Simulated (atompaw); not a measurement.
**How hard is this promethium PAW (atompaw) potential?**

```json
{"Element": "promethium (Pm)", "Generator": "atompaw 4.2.0.5", "Type": "PAW", "Functional": "PBE", "Relativity": "scalar-relativistic", "Frozen core": "[Kr] 4d10", "Valence charge": "15", "Reference configuration": "4f4.5 5s2 5p6 5d0.5 6s2 6p0", "Partial waves": "5s (bound): rc 1.65 bohr; 6s (bound): rc 2.55 bohr; 5p (bound): rc 3.00 bohr; 6p (bound, empty): rc 2.45 bohr; 5d (bound): rc 3.00 bohr; 5d channel at 3.5 Ry: rc 3.00 bohr; 4f (bound): rc 1.25 bohr; 4f channel at 0.05 Ry: rc 1.25 bohr", "Local potential": "bessel scheme, radius 2.90 bohr", "Core correction": "smooth core density matched at 2.10 bohr", "Augmentation charge": "gaussian compensation charge, radius 2.35 bohr; PAW radius 3.00 bohr; waves and projectors: custom polynom vanderbiltortho"}
```

The pseudo-atom Hamiltonian at the reference potential is diagonalised in spherical Bessel functions j_l(qr) that vanish at 20 bohr, with q² up to the cutoff. All-electron valence levels (Ry): 5s -3.1987, 6s -0.2761, 5p -1.7641, 6p -0.0950, 5d -0.1704, 4f -0.3430.

How do the lowest levels (Ry) of each channel move with the cutoff, and are there ghosts?

```tsv
cutoff (Ry)	s #1	s #2	s #3	p #1	p #2	d #1	f #1	Σ f·Δε (mRy)
8	-3.1425	-0.2758	0.0004	-1.7626	-0.0925	-0.1678	0.0914	2078.3
18	-3.1936	-0.2761	0.0004	-1.7641	-0.0950	-0.1704	0.0914	1965.4
30	-3.1980	-0.2761	0.0004	-1.7641	-0.0950	-0.1704	0.0913	1955.8
50	-3.1986	-0.2761	0.0004	-1.7641	-0.0950	-0.1704	-0.1534	853.4
70	-3.1987	-0.2761	0.0004	-1.7641	-0.0950	-0.1704	-0.3308	55.2
110	-3.1987	-0.2761	0.0004	-1.7641	-0.0950	-0.1704	-0.3402	12.7
160	-3.1987	-0.2761	0.0004	-1.7641	-0.0950	-0.1704	-0.3426	2.0
260	-3.1987	-0.2761	0.0004	-1.7641	-0.0950	-0.1704	-0.3430	0.1
400	-3.1987	-0.2761	0.0004	-1.7641	-0.0950	-0.1704	-0.3430	0.0
```

Result: no extra level below or beside the all-electron valence levels (s, p, d, f tested); 10 mRy is reached at 120 Ry and 1 mRy at 200 Ry.

The atompaw run behind this took 10 s (wall time) on one thread (processor not recorded).
